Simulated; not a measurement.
All-electron atom: the rhenium ion Re4+ in [Kr] 4d10 4f14 5s2 5p5 5d3 6s1 (not the ground configuration).

Calculated with a radial shooting solver on a logarithmic mesh with Libxc functionals: Dirac Kohn-Sham, LDA (Slater exchange, Perdew-Wang correlation), spin-unpolarised, spherical densities, finite nucleus; open shells fill j = l - 1/2 first; Fermi nuclear charge, rms radius 5.3698 fm.

Energy parts (hartree):
| part | energy |
|---|---|
| total | -16700.1542 |
| kinetic | 18871.6148 |
| electron-nucleus | -41647.5078 |
| Hartree | 6397.1103 |
| exchange-correlation | -321.3715 |

Orbitals (lengths in bohr, moments of r in powers of bohr):
orbital  occ.  eigenvalue (hartree)   <1/r>
1s1/2       2             -2628.494   88.64
2s1/2       2             -457.0670   21.62
2p1/2       2             -437.6859   21.59
2p3/2       4             -384.8373   18.04
3s1/2       2             -107.2467   7.934
3p1/2       2             -98.54888   7.855
3p3/2       4             -87.07450   6.932
3d3/2       4             -72.37026   6.830
3d5/2       6             -69.87694   6.613
4s1/2       2             -23.84825   3.343
4p1/2       2             -20.21552   3.235
4p3/2       4             -17.52981   2.911
4d3/2       4             -11.54264   2.700
4d5/2       6             -11.04615   2.623
4f5/2       6              -3.49425   2.189
4f7/2       8              -3.40116   2.158
5s1/2       2              -4.96604   1.327
5p1/2       2              -3.83841   1.208
5p3/2       3              -3.40416   1.099
5d3/2       3              -1.86461  0.8422
5d5/2       0              -1.81484  0.8205
6s1/2       1              -1.54534  0.5572

The highest occupied level is 6s1/2 at -42.051 eV. The configuration is held as typed, so some empty levels lie below it. The density falls to 0.001 e/bohr^3 at r = 3.54 bohr. Summed over all electrons, <r^2> = 35.40 bohr^2, which gives a Langevin (diamagnetic) susceptibility term of -28 x 10^-6 cm^3/mol. The electron density at the nucleus is 1.54e+06 e/bohr^3.

Run time: the run behind this took 0.14 s of wall time on one thread (processor not recorded).
